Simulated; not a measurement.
Results of a calculation; reference values are marked as such.
Fractional charge and spin in the 7s shell of curium: the spin-up occupation runs from 0 to 1 and the spin-down occupation from 0 to 1; the fullest corner is Cm+, [Rn] 5f(up 3.5, down 3.5) 7s(up 1, down 1). Level of theory: scalar-relativistic Kohn-Sham, PBE, spin-polarised, spherical densities, point nucleus (a radial shooting solver on a logarithmic mesh with Libxc functionals). Energy (eV) minus the two flat planes that join the four corners (they meet along the diagonal where the two added fractions sum to one electron); zero is where a piecewise linear energy would lie.

down \ up       0     0.5       1
0           0.000  -0.789   0.000
0.5        -0.789   0.191  -0.721
1           0.000  -0.721   0.000

Corners above the fullest one (they belong to Cm2+ and the next ion): (up 1, down 0) 13.358 eV, (up 0, down 1) 13.358 eV, (up 0, down 0) 33.510 eV. With half an added electron in each spin the energy lies 0.191 eV from the planes, and with half an added electron in spin up alone -0.789 eV. The planes are only a guide here: the flat-plane condition holds for ground states with one frontier orbital, while other shells are open and held unpolarised.

Time and hardware: 6 timed runs behind this needed 0.38 to 0.4 s of wall time each (median 0.4 s), on one thread of Intel Xeon Platinum 8559C. The hosts were shared with other jobs, which can slow a run.
